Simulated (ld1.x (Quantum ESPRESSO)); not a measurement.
## europium: ultrasoft pseudisation with PBEsol, scalar-relativistic reference atom.

europium (Eu), ultrasoft, made with ld1.x (Quantum ESPRESSO) 7.5 (PBEsol, scalar-relativistic). Core [Kr] 4d10 5s2, reference 4f7 5p6 5d0 6s1.5 6p0 (charge +0.5). Waves: 6s (bound): rcut 2.80, rcutus 3.05 bohr; 6s channel at 1.55 Ry: rcut 2.80, rcutus 3.05 bohr; 5p (bound): rcut 2.15, rcutus 2.45 bohr; 6p (bound, empty): rcut 2.15, rcutus 2.45 bohr; 5d (bound, empty): rcut 2.65, rcutus 3.55 bohr; 5d channel at 2.55 Ry: rcut 2.65, rcutus 3.55 bohr; 4f (bound): rcut 0.95, rcutus 1.35 bohr; 4f channel at 0.45 Ry: rcut 0.95, rcutus 1.35 bohr. Local part: all-electron potential smoothed inside 1.05 bohr (lloc = -1). Core correction: none. Augmentation charge: PSQ, inside the norm-conserving radii.

**Question.** Is a potential produced?

**Answer.** No. ld1.x (Quantum ESPRESSO) 7.5 stopped with "chargeps: negative rho": the pseudo-density turned negative during the self-consistent test, most likely because a state had been found with a wrong node count and its wave set to zero before. Before that it printed "Warning: n=1, l=0 expected 0 nodes, found 1".

Time and hardware: the run behind this lasted 0.72 s of wall time on one thread (processor not recorded).
